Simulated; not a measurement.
`C[S][GeH2][OH]` → `[OH][GeH]` + CH₃SH  (germylene formation by 1,1-elimination)

Gas-phase electronic energies from the program, PBE0-D4/def2-TZVP geometries. CCSD(T)/CBS adds triple-zeta CCSD(T) − MP2 to the extrapolated MP2 energy (def2 sets, frozen cores). This one scheme is used for every species. Functionals use def2-TZVPP. B3LYP here is the variant with VWN-RPA as its local correlation; programs differ in this. For Ge outer-core shells are correlated without core-valence functions, which leaves a few kJ/mol of doubt a bond. Scalar relativity is left out up to krypton. Each species was taken in one conformer, which may not be the lowest.

| species | B3LYP energy (Eh) |
| --- | --- |
| `C[S][GeH2][OH]` | -2592.30880 |
| `[OH][GeH]` | -2153.51051 |
| CH₃SH | -438.75246 |

(1) Work out ΔE.

Largest T1 diagnostic among the species: 0.016.

## Answers

(1) ΔE = (-2153.51051) + (-438.75246) − (-2592.30880) = 0.04583 Eh = +1.25 eV. CCSD(T)/CBS gives +1.58 eV.

From PBE to PBE0 (25 % exact exchange), in def2-TZVPP and without D4, ΔE moves by +0.17 eV. The D4 term adds +0.16 eV with B3LYP and +0.09 eV with PBE0; it sums over pairs of atoms, weighted by their polarisabilities, and B3LYP, whose exchange is more repulsive, gets the larger term.

Wall-clock times of runs on species here (4 to 10 atoms): PBE0-D4/def2-TZVPP single point (3 runs), 0.35 to 5.5 s each; PBE0-D4/def2-TZVP vibrational analysis (2 runs), 7.5 to 14 s each. They ran on 2 to 4 threads of various AMD EPYC, Arm Neoverse and Intel Xeon processors. The hosts were shared with other jobs. The program was a development build.
